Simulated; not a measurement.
**1,2-elimination**

Start structure (BNH₃OF, singlet), relaxed at PBE0-D4/def2-TZVP:

B1  (-0.239, -0.092, 0.243)
O2  (0.412, -1.202, 0.695)
N3  (0.300, 0.694, -0.780)
H4  (1.176, 0.477, -1.218)
F5  (-1.420, 0.254, 0.790)
H6  (-0.068, -1.647, 1.396)
H7  (-0.161, 1.514, -1.127)
(Å)

The step: BNH₃OF ([NH2][B]([OH])[F]) → BNHF ([NH][B][F]) + H₂O (still joined by a long B–O bond); bonds formed: O2–H4; bonds broken: N3–H4; bonds weakened to dative contacts: B1–O2. Computed with an electronic-structure code (basis: def2-TZVPP and def2-QZVPP); correlated methods freeze the cores. Extrapolation: Hartree–Fock as exp(−7.88 √X), correlation as X^−2.97. Energies below are by CCSD(T) at an estimated basis limit (MP2 extrapolated from triple and quadruple zeta, plus CCSD(T) − MP2 in triple zeta).

(1) What are the electronic barrier and the energy of the step, from the start structure to the end structure? (To be estimated.)

The T1 diagnostic stays at or below 0.013.

Answers

(1) Computed: Barrier 305.0 kJ/mol; step energy 290.5 kJ/mol (uphill); reverse barrier, their difference, 14.4 kJ/mol. Barrier and step energy count from the start structure, the reverse barrier from the end structure.

The saddle point: One imaginary mode of 828i cm⁻¹.
```
 pair  start (Å)  saddle (Å)  end (Å)
O2–H4       2.66        1.08     0.98
B1–O2       1.36        1.57     1.63
N3–H4       1.00        1.55     2.07
```

Zero-point energy (harmonic, PBE0-D4): ZPE is 128.5 kJ/mol at the start and 115.7 kJ/mol at the saddle, so the barrier goes from 305.0 to 292.1 kJ/mol.

First-order rate constant out of the start structure at 298 K by transition-state theory, with harmonic vibrational free energies alone and no tunnelling: ΔA‡ = 292.8 kJ/mol, so k = (kB T/h) exp(−ΔA‡/kB T) ≈ 10^-38 s⁻¹ (an order of magnitude at best: rotation, the number of equivalent paths and anharmonicity are left out).

Labels in which every atom is bracketed show which atoms are joined, not bond orders.

For scale, one of the runs: CCSD(T)/def2-TZVPP, 166 basis functions, launched by `dft run in.yaml --threads 2 --pin off --events-out ev --progress --plain --max-ram 4352MiB`. Hardware: 2 CPU threads of an Intel Xeon Platinum 8488C, shared host. Wall time 23 s; peak host memory 1.5 GiB.
